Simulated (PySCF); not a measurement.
# Nuclear quadrupole coupling in `C/C=C(/C(=O)F)C(C)(C)C`

Species: C₈H₁₃FO.
SMILES with atom numbers: `[CH3:1]/[CH:2]=[C:3](/[C:4](=[O:5])[F:6])[C:7]([CH3:8])([CH3:9])[CH3:10]` (hydrogens: H11, H12, H13 on C1; H14 on C2; H15, H16, H17 on C8; H18, H19, H20 on C9; H21, H22, H23 on C10)

Structure used (GFN2-xTB), in Å, numbered top down from 1:
```xyz
23
C8H13FO angstrom
C      2.5599   -0.4437    0.4362
C      1.7332    0.6587   -0.1304
C      0.4044    0.7719   -0.2956
C     -0.0460    1.9722   -1.0153
O     -1.0360    2.1769   -1.6345
F      0.8716    2.9982   -0.9556
C     -0.7155   -0.2043    0.0555
C     -1.1993   -0.8662   -1.2425
C     -1.8744    0.5637    0.7109
C     -0.2918   -1.3010    1.0359
H      2.2839   -0.6702    1.4623
H      2.4447   -1.3537   -0.1503
H      3.6095   -0.1621    0.4184
H      2.3303    1.4863   -0.4937
H     -1.9965   -1.5716   -1.0204
H     -0.3843   -1.4046   -1.7223
H     -1.5810   -0.1227   -1.9351
H     -1.5250    1.0975    1.5930
H     -2.6477   -0.1363    1.0183
H     -2.3216    1.2761    0.0255
H     -1.1667   -1.8931    1.2972
H      0.4391   -1.9729    0.6002
H      0.1043   -0.8721    1.9521
```

Field gradients from the PBE0/pcSseg-1 density (PySCF, non-relativistic), principal values in atomic units, ordered |Vxx| ≤ |Vyy| ≤ |Vzz|:

| atom | Vxx | Vyy | Vzz |
| --- | --- | --- | --- |
| O5 | 0.5244 | 1.0308 | -1.5552 |

Find the asymmetry η = (Vxx − Vyy)/Vzz and the couplings χ = eQV/h (234.96 MHz × Q in barn × V in au), with Q(17O) = −0.0256 b.

```
atom      environment  nucleus     η  χzz (MHz)  χxx (MHz)  χyy (MHz)
  O5  carbonyl oxygen      17O  0.33       9.35      -3.15      -6.20
```

The tensor is traceless: Vxx + Vyy + Vzz = 0.

What is Vzz at O5 in SI units (1 au = 9.71736 × 10²¹ V/m²)?

-1.5552 au = -15.112 × 10²¹ V/m².

And the gradient at the other heavy atoms, for which no coupling is worked out here?

| atom | environment | Vzz (au) | η |
| --- | --- | --- | --- |
| C1 | allylic carbon | 0.081 | 0.57 |
| C2 | alkene CH carbon | 0.429 | 0.21 |
| C3 | fully substituted alkene carbon | -0.214 | 0.76 |
| C4 | acyl halide carbon | -0.530 | 0.24 |
| F6 | acyl fluorine | 2.541 | 0.33 |
| C7 | allylic carbon | 0.092 | 0.09 |
| C8 | methyl carbon | 0.093 | 0.67 |
| C9 | methyl carbon | 0.094 | 0.70 |
| C10 | methyl carbon | 0.062 | 0.37 |

Were the hydrogens deuterons (Q(2H) = 0.00286 b), χzz would run from 208 kHz (H14, H17 and H20) to 216 kHz (H22).

One conformer (not necessarily the lowest) at the GFN2-xTB geometry, without solvent, vibrations or thermal averaging. GFN2-xTB bond lengths can be off by several hundredths of an ångström, more for odd bonds, and the gradients follow them. A larger basis could move these couplings by a tenth or more.

The run behind these numbers computed NMR shieldings as well. The run took about 2.3 min of CPU time (one thread, shared machine).
